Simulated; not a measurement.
Input:

Input:
```yaml
crystal:
  periodic: [false, false, false]
  atoms:
    - {symbol: Zn, position_ang: [-0.34635109, -0.19918104, -0.27335905]}
    - {symbol: C, position_ang: [1.09346963, 0.62883710, 0.86302549]}
    - {symbol: H, position_ang: [1.56320467, -0.22494741, 1.34319911]}
    - {symbol: H, position_ang: [0.54464400, 1.28148225, 1.53608599]}
    - {symbol: H, position_ang: [1.72186619, 1.14587364, 0.14333342]}
basis:
  gaussian:
    orbitals: def2-TZVP
total_charge: 1
magnetization: {spin_polarized: false}
correlation: {method: mp2, electrons: outside_noble_gas}
relax: {f_tol: 0.003, max_steps: 100}
```

What final total energy does it print?

-1817.71608 Eh (MP2/def2-TZVP). The basis has 97 functions. The run takes around 22 core-seconds (rough).
